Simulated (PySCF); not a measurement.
A side-by-side comparison of computed properties.

First species: C6H12.
Numbering: `[CH3:1]/[CH:2]=[C:3](/[CH3:4])[CH2:5][CH3:6]` (hydrogens: H7, H8, H9 on C1; H10 on C2; H11, H12, H13 on C4; H14, H15 on C5; H16, H17, H18 on C6)

Second species: Ni(CS)(CO)3, C₄NiO₃S (singlet state).
SMILES: `[O+]#[C-]->[Ni](<-[C-]#[O+])(<-[C-]#[O+])<-[C-]#[S+]`

Levels: wB97X-D/def2-SVPD for dipole moment, HOMO energy, LUMO energy, HOMO–LUMO gap, static isotropic polarisability and electronic spatial extent ⟨r²⟩ about the centre of nuclear charge; TDDFT wB97X-D/def2-SVPD for lowest singlet excitation; TDA wB97X-D/def2-SVPD for lowest triplet excitation (Tamm–Dancoff). Geometries: PBE0-D3(BJ)/def2-SVP. Each structure is a single optimised conformer of the isolated species, non-relativistic unless stated. Electronic properties by PySCF.

The conformers computed, where there is a choice (atom-mapped SMILES and torsion angles):
- `[CH3:1]/[CH:2]=[C:3](/[CH3:4])[CH2:5][CH3:6]`: C2–C3–C5–C6 -96°

Values for the first species:

* Dipole moment: 0.23 D
* HOMO energy: -8.42 eV
* LUMO energy: 2.28 eV
* HOMO–LUMO gap: 10.70 eV
* Lowest singlet excitation: 6.72 eV
* Lowest triplet excitation (Tamm–Dancoff): 4.32 eV
* Static isotropic polarisability: 76.2 au
* Electronic spatial extent ⟨r²⟩ about the centre of nuclear charge: 745 bohr²

**Question.** Estimate the same properties for the second species, and the change in each.

**Answer.** 
```json
{"property": "dipole moment", "first": "0.23 D", "second": "1.01 D", "second less first": "+0.78 D"}
{"property": "HOMO energy", "first": "-8.42 eV", "second": "-9.28 eV", "second less first": "-0.86 eV"}
{"property": "LUMO energy", "first": "2.28 eV", "second": "-0.47 eV", "second less first": "-2.75 eV"}
{"property": "HOMO–LUMO gap", "first": "10.70 eV", "second": "8.81 eV", "second less first": "-1.89 eV"}
{"property": "lowest singlet excitation", "first": "6.72 eV", "second": "3.49 eV", "second less first": "-3.23 eV"}
{"property": "lowest triplet excitation (Tamm–Dancoff)", "first": "4.32 eV", "second": "3.03 eV", "second less first": "-1.29 eV"}
{"property": "static isotropic polarisability", "first": "76.2 au", "second": "110.2 au", "second less first": "+34.0 au"}
{"property": "electronic spatial extent ⟨r²⟩ about the centre of nuclear charge", "first": "745 bohr²", "second": "1774 bohr²", "second less first": "+1029 bohr²"}
```

On the first: In wavenumbers S1 is 54200 cm⁻¹ (1 eV = 8065.54 cm⁻¹). No computed singlet falls in the visible range (750 to 380 nm, 1.65 to 3.26 eV); S1 lies 3.46 eV above its blue end.

On the second: In wavenumbers S1 is 28100 cm⁻¹ (1 eV = 8065.54 cm⁻¹). In atomic units the dipole is 0.40 e·bohr (1 au = 2.5417 D).

Cost: of two timed runs behind this (TDDFT wB97X-D/def2-SVPD; inputs of 9 to 18 atoms), the shorter took 52 s of wall time and the longer 77 s, on one thread of Arm Neoverse V1 (where recorded). Some hosts were shared with other jobs, which can slow a run.
